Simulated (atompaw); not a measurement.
**Which change was made? (Np, PAW (atompaw))**

- Element: neptunium
- Generator: atompaw 4.2.0.5
- Type: PAW
- Functional: PBEsol
- Relativity: scalar-relativistic
- Frozen core: [Xe] 4f14 5d10
- Valence charge: 15
- Reference configuration: 5f3 6s2 6p6 6d2 7s2 7p0
- Partial waves: 6s (bound); 7s (bound); 6p (bound); 7p (bound, empty); 6d (bound); 6d channel at 1.35 Ry; 5f (bound); 5f channel at -0.25 Ry
- Local potential: troulliermartins scheme with l = 4 at 0.5 Ry, radius 2.70 bohr
- Core correction: smooth core density matched at 2.50 bohr
- Augmentation charge: sinc compensation charge, radius 2.60 bohr; PAW radius 2.80 bohr; waves and projectors: bloechl

Cutoffs, loose and tight: the cutoffs (Ry, on a coarse ladder) from which the occupation-weighted sum of valence levels, in a spherical-Bessel basis at the reference potential, stays within 10 and 1 mRy of its value at 400 Ry. They see the waves, projectors and local potential, not the compensation charge or the core.

The base gives: outcome: generated; cutoff, loose: 35 Ry; cutoff, tight: 40 Ry; bound ghosts: none.

Task: After one change the result is: outcome: generated; cutoff, loose: 30 Ry; cutoff, tight: 35 Ry; bound ghosts: none. Which change was it?
A. all radii scaled by about 1.10 (s 2.70, p 3.08, d 3.08, f 1.82 bohr); local potential troulliermartins scheme with l = 4 at 0.5 Ry, radius 2.96 bohr; augmentation sinc compensation charge, radius 2.86 bohr; PAW radius 3.08 bohr; waves and projectors: bloechl; core correction smooth core density matched at 2.74 bohr
B. all radii scaled by about 1.30 (s 3.18, p 3.64, d 3.64, f 2.14 bohr); local potential troulliermartins scheme with l = 4 at 0.5 Ry, radius 3.50 bohr; augmentation sinc compensation charge, radius 3.38 bohr; PAW radius 3.64 bohr; waves and projectors: bloechl; core correction smooth core density matched at 3.24 bohr
C. all radii scaled by about 0.87 (s 2.12, p 2.44, d 2.44, f 1.44 bohr); local potential troulliermartins scheme with l = 4 at 0.5 Ry, radius 2.34 bohr; augmentation sinc compensation charge, radius 2.26 bohr; PAW radius 2.44 bohr; waves and projectors: bloechl; core correction smooth core density matched at 2.18 bohr
D. all radii scaled by about 0.77 (s 1.88, p 2.16, d 2.16, f 1.26 bohr); local potential troulliermartins scheme with l = 4 at 0.5 Ry, radius 2.08 bohr; augmentation sinc compensation charge, radius 2.00 bohr; PAW radius 2.16 bohr; waves and projectors: bloechl; core correction smooth core density matched at 1.92 bohr

Result: A. The others give: all radii scaled by about 1.30 (s 3.18, p 3.64, d 3.64, f 2.14 bohr); local potential troulliermartins scheme with l = 4 at 0.5 Ry, radius 3.50 bohr; augmentation sinc compensation charge, radius 3.38 bohr; PAW radius 3.64 bohr; waves and projectors: bloechl; core correction smooth core density matched at 3.24 bohr → outcome: generated; cutoff, loose: 18 Ry; cutoff, tight: 25 Ry; bound ghosts: none | all radii scaled by about 0.87 (s 2.12, p 2.44, d 2.44, f 1.44 bohr); local potential troulliermartins scheme with l = 4 at 0.5 Ry, radius 2.34 bohr; augmentation sinc compensation charge, radius 2.26 bohr; PAW radius 2.44 bohr; waves and projectors: bloechl; core correction smooth core density matched at 2.18 bohr → outcome: generated; cutoff, loose: 45 Ry; cutoff, tight: 55 Ry; bound ghosts: none | all radii scaled by about 0.77 (s 1.88, p 2.16, d 2.16, f 1.26 bohr); local potential troulliermartins scheme with l = 4 at 0.5 Ry, radius 2.08 bohr; augmentation sinc compensation charge, radius 2.00 bohr; PAW radius 2.16 bohr; waves and projectors: bloechl; core correction smooth core density matched at 1.92 bohr → outcome: generated; cutoff, loose: 50 Ry; cutoff, tight: 70 Ry; bound ghosts: s, d.

Timing: 5 timed runs behind this needed 10 s of wall time each, on one thread (processor not recorded).
